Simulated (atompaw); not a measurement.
# Pseudopotential generation for Te: PAW (atompaw), PBE, scalar-relativistic.

atompaw 4.2.0.5 was run on this input:

```
Te 52
GGA-PBE scalarrelativistic loggrid 1500 logderivrange -3 5 201
5 5 4 0 0 0
5 1 3.5
0 0 0
c
c
c
c
v
c
c
c
v
c
c
2
2.45 2.20 2.40 2.10
y
-1
n
y
2.75
n
y
0.1
y
2.8
n
custom rrkj gramschmidtortho besselshape
bessel
1.70
1.70
2.45
2.45
2.45
2.40
PWSCFOUT
UPFDX 0.0125d0 UPFXMIN -7.d0 UPFZMESH 52.d0
END
```

Command:

```bash
atompaw < Te.input > Te.log
```

Output (summary file):

```
Completed calculations for Te (AE)

 Exchange-correlation type: GGA, Perdew-Burke-Ernzerhof

 Radial integration grid is logarithmic
 r0 =   1.6774151E-04 h =   8.7225585E-03   n =      1500 rmax =   8.0000000E+01

 Scalar relativistic calculation

 AEatom converged in  27 iterations
   nz     =  52.00
   delta  =       8.235919823067E-17

 All Electron Orbital energies:
  n  l      occupancy      energy
  1  0      2.0000000E+00 -2.3250328E+03
  2  0      2.0000000E+00 -3.5681405E+02
  3  0      2.0000000E+00 -7.1263700E+01
  4  0      2.0000000E+00 -1.2401282E+01
  5  0      2.0000000E+00 -1.4066387E+00
  2  1      6.0000000E+00 -3.2033317E+02
  3  1      6.0000000E+00 -5.9406458E+01
  4  1      6.0000000E+00 -8.7278085E+00
  5  1      3.5000000E+00 -7.1207618E-01
  3  2      1.0000000E+01 -4.1483140E+01
  4  2      1.0000000E+01 -3.3796094E+00

 Total energy
   Total                    :   -13588.67683184138150

 ---
 Completed calculations for Te (SC)

 Exchange-correlation type: GGA, Perdew-Burke-Ernzerhof

 Radial integration grid is logarithmic
 r0 =   1.6774151E-04 h =   8.7225585E-03   n =      1500 rmax =   8.0000000E+01

 Scalar relativistic calculation

 SCatom converged in   1 iterations
   nz     =  52.00
   delta  =       1.230126538229E-17

 Valence Electron Orbital energies:
  n  l      occupancy      energy
   5  0      2.0000000E+00 -1.4066387E+00
   5  1      3.5000000E+00 -7.1207618E-01

 Total energy
   Total                    :   -13588.67683184134148
   Valence                  :     -362.09365994129996

 PAW parameters:
       lmax =            2
         rc =    2.4636890055268146
        irc =         1101
   rc_shape =    2.2188335014053435
    rc_vloc =    2.4000518514165696
    rc_core =    2.1056878752332855
   Vloc: truncated form - Vps(r)=A.sin(qr)/r for r<rc
   Projector type: RRKJ pseudization + Gram-Schmidt ortho.
   Bessel compensation charge shape zeroed at   2.2188E+00

 Number of basis functions     6
 No.   n  nodes  l      Energy         Cp coeff         Occ
  1    5    4    0   -0.1406639E+01  0.1000000E+01  0.2000000E+01
  2  999    5    0   -0.1000000E+01 -0.5867200E-01  0.0000000E+00
  3    5    3    1   -0.7120762E+00  0.1000000E+01  0.3500000E+01
  4  999    4    1    0.2750000E+01  0.6295422E+00  0.0000000E+00
  5  999    2    2    0.1000000E+00  0.1000000E+01  0.0000000E+00
  6  999    3    2    0.2800000E+01  0.1890437E+00  0.0000000E+00

 Eigenvalues of overlap operator (in the basis of projectors):
    1        1.82548827E-01
    2        2.31158626E-01
    3        2.83523565E-01
    4        2.03687613E+00
    5        2.08744282E+00
    6        5.04300519E+01

 Orbital leakage outside PAW augmentation regions
   orb  is_core?  %out_of_sphere
   1 0    T           0.00
   2 0    T           0.00
   3 0    T           0.00
   4 0    T           0.00
   5 0    F          25.33
   2 1    T           0.00
   3 1    T           0.00
   4 1    T           0.01
   5 1    F          48.64
   3 2    T           0.00
   4 2    T           0.38

 Summary of PAW energies
   Total valence energy     :   -362.09367375725725
   Smooth energy            :     19.58547458739235
   One center               :   -381.67914834464960
   Smooth kinetic           :      5.14860609247498
   Vloc energy              :      4.30873970851032
   Smooth exch-corr         :     -5.69568139225118
   One-center xc            :   -345.08428199272510
```

The run took about 2.1 s on one core of a shared server CPU.
